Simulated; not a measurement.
# Molecular dynamics of CH9BN2

Input:

```yaml
crystal:
  periodic: [false, false, false]
  atoms:
    - { symbol: B, position_ang: [-0.118041, 0.424006, -0.076714] }
    - { symbol: H, position_ang: [-0.141637, -0.185226, 1.292588] }
    - { symbol: C, position_ang: [1.301316, -0.008706, -0.658432] }
    - { symbol: H, position_ang: [1.341102, -1.078901, -0.89822] }
    - { symbol: H, position_ang: [1.50882, 0.540628, -1.588241] }
    - { symbol: H, position_ang: [2.126889, 0.192166, 0.036237] }
    - { symbol: "N", position_ang: [-1.323376, 0.118338, -0.833083] }
    - { symbol: H, position_ang: [-1.350072, -0.799161, -1.264033] }
    - { symbol: H, position_ang: [-2.22341, 0.30733, -0.405167] }
    - { symbol: "N", position_ang: [-0.116807, 1.873796, 0.597727] }
    - { symbol: H, position_ang: [-0.988213, 2.394873, 0.562385] }
    - { symbol: H, position_ang: [0.680222, 2.473042, 0.403393] }
    - { symbol: H, position_ang: [-0.081693, 0.855815, 1.408164] }
basis:
  gaussian: { orbitals: "6-31G*" }
hamiltonian:
  xc: b3lyp
md:
  timestep: 0.5
  n_steps: 200
  ensemble: nve
  temperature: 300.0
  initial_velocities: maxwell_boltzmann
  seed: 3290
```

Command:

```bash
$ dft run input.yaml --threads 1 --pin off --max-ram 2048MiB --backend cpu --events-out ev --progress --plain --runs-dir out
```

It starts at the highest image of a converged band. Of that band: The profile has 2 maxima (images 2, 4) with wells between them (image 3): this band takes more than one step, which may be the mechanism or a detour left from its start path. Neighbouring images differ by up to 2.3 eV, so the band resolves the path poorly. A vibrational analysis at the climbing image gives one clearly imaginary mode, 1592i cm⁻¹: a first-order saddle point.

Output, in part (one step line in 7, the closing report, with atoms numbered from 0):

```
md step     0: t =     0.00 fs  T =   300.0 K  F+E_penalty+E_count = -4839.70487644 eV  E_kin = 0.426558 eV  conserved = -4839.27831844 eV  (25 SCF iters)
md step     7: t =     3.50 fs  T =   166.8 K  F+E_penalty+E_count = -4839.51358172 eV  E_kin = 0.237180 eV  conserved = -4839.27640200 eV  (24 SCF iters)
md step    14: t =     7.00 fs  T =   145.8 K  F+E_penalty+E_count = -4839.48354451 eV  E_kin = 0.207280 eV  conserved = -4839.27626426 eV  (24 SCF iters)
md step    21: t =    10.50 fs  T =   422.4 K  F+E_penalty+E_count = -4839.87835166 eV  E_kin = 0.600663 eV  conserved = -4839.27768844 eV  (24 SCF iters)
md step    28: t =    14.00 fs  T =   827.2 K  F+E_penalty+E_count = -4840.45538810 eV  E_kin = 1.176109 eV  conserved = -4839.27927939 eV  (24 SCF iters)
md step    35: t =    17.50 fs  T =   821.5 K  F+E_penalty+E_count = -4840.44494671 eV  E_kin = 1.168009 eV  conserved = -4839.27693759 eV  (24 SCF iters)
md step    42: t =    21.00 fs  T =   941.0 K  F+E_penalty+E_count = -4840.61776263 eV  E_kin = 1.338038 eV  conserved = -4839.27972497 eV  (25 SCF iters)
md step    49: t =    24.50 fs  T =   797.4 K  F+E_penalty+E_count = -4840.41140097 eV  E_kin = 1.133825 eV  conserved = -4839.27757589 eV  (24 SCF iters)
md step    56: t =    28.00 fs  T =   838.3 K  F+E_penalty+E_count = -4840.46990806 eV  E_kin = 1.191896 eV  conserved = -4839.27801243 eV  (25 SCF iters)
md step    63: t =    31.50 fs  T =   860.5 K  F+E_penalty+E_count = -4840.50107916 eV  E_kin = 1.223540 eV  conserved = -4839.27753899 eV  (26 SCF iters)
md step    70: t =    35.00 fs  T =   905.5 K  F+E_penalty+E_count = -4840.56633760 eV  E_kin = 1.287537 eV  conserved = -4839.27880075 eV  (24 SCF iters)
md step    77: t =    38.50 fs  T =   844.4 K  F+E_penalty+E_count = -4840.47808926 eV  E_kin = 1.200634 eV  conserved = -4839.27745491 eV  (24 SCF iters)
md step    84: t =    42.00 fs  T =   924.5 K  F+E_penalty+E_count = -4840.59122936 eV  E_kin = 1.314482 eV  conserved = -4839.27674688 eV  (24 SCF iters)
md step    91: t =    45.50 fs  T =   980.1 K  F+E_penalty+E_count = -4840.67223438 eV  E_kin = 1.393530 eV  conserved = -4839.27870391 eV  (25 SCF iters)
md step    98: t =    49.00 fs  T =   808.1 K  F+E_penalty+E_count = -4840.42669897 eV  E_kin = 1.149023 eV  conserved = -4839.27767594 eV  (25 SCF iters)
md step   105: t =    52.50 fs  T =   801.8 K  F+E_penalty+E_count = -4840.41746961 eV  E_kin = 1.140108 eV  conserved = -4839.27736173 eV  (24 SCF iters)
md step   112: t =    56.00 fs  T =   851.2 K  F+E_penalty+E_count = -4840.48799223 eV  E_kin = 1.210318 eV  conserved = -4839.27767456 eV  (25 SCF iters)
md step   119: t =    59.50 fs  T =   835.4 K  F+E_penalty+E_count = -4840.46633286 eV  E_kin = 1.187849 eV  conserved = -4839.27848408 eV  (24 SCF iters)
md step   126: t =    63.00 fs  T =   820.8 K  F+E_penalty+E_count = -4840.44438852 eV  E_kin = 1.167082 eV  conserved = -4839.27730652 eV  (24 SCF iters)
md step   133: t =    66.50 fs  T =   944.7 K  F+E_penalty+E_count = -4840.62195418 eV  E_kin = 1.343229 eV  conserved = -4839.27872468 eV  (24 SCF iters)
md step   140: t =    70.00 fs  T =   847.9 K  F+E_penalty+E_count = -4840.48262858 eV  E_kin = 1.205618 eV  conserved = -4839.27701049 eV  (25 SCF iters)
md step   147: t =    73.50 fs  T =   949.2 K  F+E_penalty+E_count = -4840.62803445 eV  E_kin = 1.349636 eV  conserved = -4839.27839842 eV  (27 SCF iters)
md step   154: t =    77.00 fs  T =  1017.4 K  F+E_penalty+E_count = -4840.72399783 eV  E_kin = 1.446656 eV  conserved = -4839.27734183 eV  (24 SCF iters)
md step   161: t =    80.50 fs  T =  1123.2 K  F+E_penalty+E_count = -4840.87503403 eV  E_kin = 1.596979 eV  conserved = -4839.27805481 eV  (25 SCF iters)
md step   168: t =    84.00 fs  T =  1133.8 K  F+E_penalty+E_count = -4840.89199965 eV  E_kin = 1.612078 eV  conserved = -4839.27992191 eV  (27 SCF iters)
md step   175: t =    87.50 fs  T =   833.1 K  F+E_penalty+E_count = -4840.46125076 eV  E_kin = 1.184509 eV  conserved = -4839.27674220 eV  (25 SCF iters)
md step   182: t =    91.00 fs  T =   786.4 K  F+E_penalty+E_count = -4840.39539074 eV  E_kin = 1.118196 eV  conserved = -4839.27719492 eV  (24 SCF iters)
md step   189: t =    94.50 fs  T =   871.6 K  F+E_penalty+E_count = -4840.51753247 eV  E_kin = 1.239264 eV  conserved = -4839.27826850 eV  (25 SCF iters)
md step   196: t =    98.00 fs  T =  1012.7 K  F+E_penalty+E_count = -4840.71850954 eV  E_kin = 1.439880 eV  conserved = -4839.27862918 eV  (24 SCF iters)
md step   200: t =   100.00 fs  T =  1068.4 K  F+E_penalty+E_count = -4840.79799668 eV  E_kin = 1.519150 eV  conserved = -4839.27884715 eV  (24 SCF iters)
Total energy: -4840.79822787 eV, -177.8960536634 hartree
Atom 0 at    -0.115634    -0.853312    -0.647731 Å, force    -2.411355    -1.142174     0.407614 eV/Å
Atom 1 at    -0.319697    -2.095733    -0.402532 Å, force     0.305575     1.402729    -0.285351 eV/Å
Atom 2 at     1.318119    -0.288066    -0.604448 Å, force     0.513012     0.539467    -0.907420 eV/Å
Atom 3 at     2.127406    -0.890974    -1.073785 Å, force    -0.578956     0.292408     0.079105 eV/Å
Atom 4 at     1.405281     0.776953    -0.886531 Å, force     0.117134    -0.316352    -0.008818 eV/Å
Atom 5 at     1.506259    -0.331546     0.455251 Å, force     0.378134     0.071847     0.886516 eV/Å
Atom 6 at    -1.360385    -0.099389    -0.680965 Å, force     0.602272    -0.013069    -0.802366 eV/Å
Atom 7 at    -1.554548     0.813819    -1.121752 Å, force     0.834315    -0.435175     0.529573 eV/Å
Atom 8 at    -2.252896    -0.576260    -0.631336 Å, force     0.221049    -0.385336     0.113780 eV/Å
Atom 9 at    -0.053419     3.110899     0.885771 Å, force     0.767342    -0.875715     1.915412 eV/Å
Atom 10 at    -0.916880     2.706426     1.159715 Å, force    -0.865112    -0.500872    -0.643284 eV/Å
Atom 11 at     0.177533     3.263756    -0.048324 Å, force    -0.263394     0.207615    -1.756492 eV/Å
Atom 12 at     0.106952     3.896034     1.460422 Å, force     0.379984     1.154626     0.471731 eV/Å
Dipole moment:    -0.377126     0.415389    -0.149974 e Å
```

All steps were run. The conserved energy stayed within 0.2 meV per atom of its start (net change -0.041 meV per atom), so the integration is sound. The kinetic energy rose, since the run started high on the potential surface and went downhill. It ends in pieces (CH6BN + H3N), so much of that is their flight and rotation, not heat. A run of 0.1 ps of so small a system gives no equilibrium averages. The orbitals stay closed-shell, which can raise the energy where a bond breaks towards radicals; this wasn't checked here.

Between its relaxed ends the band would form B1–N10, H2–H13 and break B1–H2, N10–H13. These pairs go: B1–N10 1.60 → 4.25 Å, H2–H13 1.05 → 6.29 Å, B1–H2 1.50 → 1.28 Å, N10–H13 1.30 → 0.99 Å. In the last frame they stand as before the step (other bonds may differ from the relaxed reactants and products). It ends as CH6BN + H3N. Pairs count as bonded within 1.25 times the sum of covalent radii (0.12 Å more for H–H).

Last frame:

```xyz
13
Properties=species:S:1:pos:R:3
B -0.116 -0.853 -0.648
H -0.320 -2.096 -0.403
C 1.318 -0.288 -0.604
H 2.127 -0.891 -1.074
H 1.405 0.777 -0.886
H 1.506 -0.332 0.455
N -1.360 -0.099 -0.681
H -1.554 0.814 -1.122
H -2.253 -0.576 -0.631
N -0.053 3.111 0.886
H -0.917 2.706 1.160
H 0.177 3.264 -0.048
H 0.107 3.896 1.460
```

Run time: 5.8 min on 1 thread of Intel(R) Xeon(R) 6975P-C (Granite Rapids) (shared host), peak memory 0.16 GiB.
